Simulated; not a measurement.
Relaxation of C$_{4}$H$_{10}$OSi (16 atoms, charge 0, multiplicity 1), to a largest force component of 0.02 eV/Å in at most 50 steps.

Level of theory: RKS r2SCANh-D4/STO-3G.

```xyz
16
Properties=species:S:1:pos:R:3:forces:R:3
C -1.228 -0.987 -1.005 -4.24 3.74 -0.94
C -0.029 -0.650 -0.235 1.91 4.25 -7.57
C 0.460 -1.556 0.589 7.64 -17.92 2.13
O 1.704 -1.329 1.325 -0.30 2.71 -2.51
C 0.634 0.690 -0.502 1.04 2.23 -0.82
Si -0.078 2.166 0.456 -0.95 1.09 0.56
H -1.632 -1.947 -0.810 -0.22 -1.68 0.38
H -1.038 -0.858 -2.098 0.08 -0.14 0.75
H -2.065 -0.215 -0.722 1.49 -1.58 -0.93
H 0.118 -0.671 0.845 -6.29 10.81 8.97
H 1.797 -2.134 1.884 -0.42 -1.68 0.79
H 1.722 0.649 -0.234 -0.85 -0.31 -0.39
H 0.539 0.941 -1.574 0.25 -0.18 0.30
H -1.535 2.358 0.118 1.46 -0.21 0.30
H 0.017 1.948 1.933 -0.01 0.07 -1.27
H 0.656 3.431 0.115 -0.61 -1.21 0.25
```

Where does it end, and by what steps?

The run converged. The force dipped under the threshold on the way, but the program's further checks kept it going. Limits of this set-up: minimal basis. After 27 steps the energy has fallen by 6.390 eV; H11 moved furthest, 1.80 Å. The start is strongly strained (largest force component 18 eV/Å), so its close contacts needn't be bonds. Parted: C3–H10.

```csv
step,energy less start (eV),largest force component (eV/Å),accepted
0,0.0000,17.920,yes
1,-3.5622,5.851,yes
2,-4.5578,1.972,yes
3,-5.0521,1.823,yes
4,-5.6778,1.813,yes
5,-6.0460,1.385,yes
6,-6.2367,0.420,yes
7,-6.2883,0.831,yes
8,-6.3101,0.514,yes
9,-6.3192,0.541,yes
10,-6.3409,0.348,yes
11,-6.3562,0.133,yes
12,-6.3613,0.302,yes
13,-6.3667,0.127,yes
14,-6.3755,0.106,yes
15,-6.3805,0.025,yes
16,-6.3806,0.259,yes
17,-6.3834,0.202,yes
18,-6.3840,0.103,yes
19,-6.3861,0.306,yes
20,-6.3863,0.266,yes
21,-6.3886,0.108,yes
22,-6.3893,0.011,yes
23,-6.3898,0.054,yes
24,-6.3901,0.030,yes
25,-6.3900,0.030,no
26,-6.3902,0.008,yes
27,-6.3902,0.004,yes
```

```xyz
16
Properties=species:S:1:pos:R:3
C -1.251 -0.819 -0.643
C -0.134 -0.584 0.417
C 0.643 -1.962 0.542
O 1.925 -1.643 0.187
C 0.713 0.686 0.112
Si -0.259 2.294 0.130
H -1.786 -1.752 -0.428
H -0.818 -0.891 -1.649
H -1.973 0.007 -0.638
H -0.639 -0.461 1.394
H 2.440 -2.524 0.253
H 1.520 0.748 0.854
H 1.202 0.559 -0.863
H -1.091 2.413 -1.042
H -1.099 2.349 1.301
H 0.649 3.415 0.158
```

Whether the end is a true minimum wasn't checked by a vibrational analysis.

Time of the run: 120 s on 1 thread of Intel(R) Xeon(R) Platinum 8488C (Sapphire Rapids) (shared host), peak memory 0.18 GiB.
